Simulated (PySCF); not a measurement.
Work out the structure from these simulated measurements.

Formula: C5H6O2S2.

| Item | Value |
| --- | --- |
| 13C NMR | chemical shifts (computed TMS as zero) by class: 153.0 (1 C), 141.7 (1 C), 140.7 (1 C), 133.0 (1 C), 47.3 (1 C) ppm [GIAO B97-2/pcSseg-2] |
| Dipole | 5.02 D [B97-2/pcSseg-2] |
| Rotational structure | rotational constants A, B, C: 2.516, 0.934, 0.805 GHz [PBE0-D3(BJ)/def2-TZVP] |
| NMR, other nuclei | isotropic shieldings of nuclei other than C and H, by class: 120 (2 O), 204 (1 S), 258 (1 S) ppm [GIAO B97-2/pcSseg-2] |
| 1H NMR | chemical shifts (computed TMS as zero) by class: 7.88 (1 H), 7.70 (1 H), 7.30 (1 H), 2.67 (3 H) ppm [GIAO B97-2/pcSseg-2] |

Electronic properties: PySCF, gas phase, density fitting. Levels stand in brackets. The structure is a single PBE0-D3(BJ)/def2-TZVP conformer in the gas phase; no vibrational or solvent corrections. NMR values are class means; diastereotopic atoms form classes of their own.

**Question.** What is the compound? Reason from the data.

**Answer.** Numbering: `[CH3:1][S:2](=[O:3])(=[O:4])[c:5]1[cH:6][cH:7][cH:8][s:9]1`. 5 carbons fall into 5 classes; from least to most shielded: substituted aromatic carbon [C5] (153.0 ppm), aromatic CH next to a ring sulfur [C8] (141.7 ppm), aromatic CH carbon [C6] (140.7 ppm), aromatic CH carbon [C7] (133.0 ppm), S-methyl carbon [C1] (47.3 ppm). Hydrogen classes from least to most shielded: 1 H on an aromatic CH carbon, C6 (7.88 ppm), 1 H on an aromatic CH next to a ring sulfur, C8 (7.70 ppm), 1 H on an aromatic CH carbon, C7 (7.30 ppm), 3 H on an S-methyl carbon, C1 (2.67 ppm). The other shieldings belong to: 120 ppm, sulfonyl oxygen [O3/O4]; 204 ppm, sulfonyl sulfur [S2]; 258 ppm, thiophene-type sulfur [S9]. The optimised geometry has point group C1 and is an asymmetric top. Structure: `CS(=O)(=O)c1cccs1`. Computed isomers that give other values at the same levels: `CS(=O)(=O)c1ccsc1` (13C chemical shifts (computed TMS as zero) by class: 151.0 (1 C), 140.4 (1 C), 134.8 (1 C), 134.1 (1 C), 46.0 (1 C) ppm). The assignments are read from this structure; whether some other isomer fits the data as well wasn't checked.

Conformer computed: `[CH3:1][S:2](=[O:3])(=[O:4])[c:5]1[cH:6][cH:7][cH:8][s:9]1`: C1–S2–C5–C6 93°.

Wall time of the runs with 15 atoms in the input: B97-2/pcSseg-2 NMR shielding (2 runs), 2.4 to 3.2 min each; PBE0-D3(BJ)/def2-TZVP geometry optimisation, 14 min. They ran on 2 threads of AMD EPYC 7R43 or Intel Xeon at 2.5 GHz. This isn't a like-for-like benchmark. The hosts were shared with other jobs.
